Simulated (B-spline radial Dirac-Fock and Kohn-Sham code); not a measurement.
## Core and valence levels of Fr

System: the free francium atom, configuration [Rn] 7p1 (not the ground configuration); nuclear rms radius 5.6951 fm (A = 223).

Model: multi-electron Dirac-Fock with separately optimised hole states, Breit and Lamb-shift corrections added in first order. Program: a B-spline atomic structure program. Electron correlation is not included. Energies are counted from the vacuum level.

All terms are in eV, carry their sign (relaxation lowers the binding energy) and add up to the binding energy; ⟨r⟩ is the mean radius of the orbital in the initial state.

```
  subshell  −ε (Koopmans)  relaxation    Breit  self-energy  vacuum polarisation  binding energy  ⟨r⟩ (bohr)
    K (1s)       101838.2     -100.71  -395.32      -273.14                63.04        101132.1       0.015
   L1 (2s)        18789.8      -60.64   -47.52       -43.00                 9.48         18648.1       0.061
L2 (2p1/2)        18054.9      -66.09   -78.66        -2.64                 0.88         17908.4       0.050
L3 (2p3/2)        15141.9      -60.99   -43.75        -3.78                -0.30         15033.1       0.060
   M1 (3s)         4713.7      -34.38    -9.06       -10.05                 2.19          4662.4       0.160
M2 (3p1/2)         4382.0      -35.83   -15.47        -0.84                 0.22          4330.1       0.151
M3 (3p3/2)         3713.4      -33.02    -7.93        -0.97                -0.09          3671.4       0.168
M4 (3d3/2)         3182.4      -36.52    -6.73         0.69                -0.10          3139.7       0.145
M5 (3d5/2)         3044.2      -35.57    -4.35         0.33                -0.10          3004.5       0.151
   N1 (4s)         1184.2      -15.76    -1.91        -2.59                 0.57          1164.5       0.350
N2 (4p1/2)         1036.5      -15.83    -3.41        -0.15                 0.05          1017.2       0.350
N3 (4p3/2)          865.2      -14.32    -1.45        -0.19                -0.03           849.2       0.383
N4 (4d3/2)          626.4      -14.45    -0.96         0.21                -0.03           611.1       0.384
N5 (4d5/2)          594.2      -13.99    -0.41         0.13                -0.03           579.9       0.395
N6 (4f5/2)          280.6      -14.45     0.17         0.18                -0.02           266.5       0.393
N7 (4f7/2)          272.8      -14.21     0.41         0.15                -0.02           259.1       0.399
   O1 (5s)          251.6       -6.13    -0.32        -0.57                 0.13           244.8       0.756
O2 (5p1/2)          195.1       -5.86    -0.59         0.00                 0.01           188.7       0.795
O3 (5p3/2)          158.4       -5.22    -0.17        -0.01                -0.01           153.0       0.873
O4 (5d3/2)          73.51       -4.51    -0.02         0.06                -0.01           69.02       1.016
O5 (5d5/2)          68.25       -4.33     0.06         0.05                -0.01           64.02       1.048
   P1 (6s)          38.13       -1.64    -0.03        -0.09                 0.02           36.39       1.805
P2 (6p1/2)          22.07       -1.51    -0.06         0.01                 0.00           20.51       2.055
P3 (6p3/2)          16.80       -1.26     0.00         0.01                 0.00           15.54       2.323
 Q2,3 (7p)           2.24        0.00     0.00         0.00                 0.00            2.24       8.762
```

For the deepest level, K (1s), the Breit terms make up -0.391 % of the binding energy, QED -0.208 % and orbital relaxation -0.100 %.

Spin-orbit splittings: 2p 2875.3 eV, 3p 658.7 eV, 3d 135.2 eV, 4p 168.0 eV, 4d 31.24 eV, 4f 7.36 eV, 5p 35.63 eV, 5d 5.00 eV.

Values without a named source are computed, but for edge energies of neutral atoms, which are taken from tables.
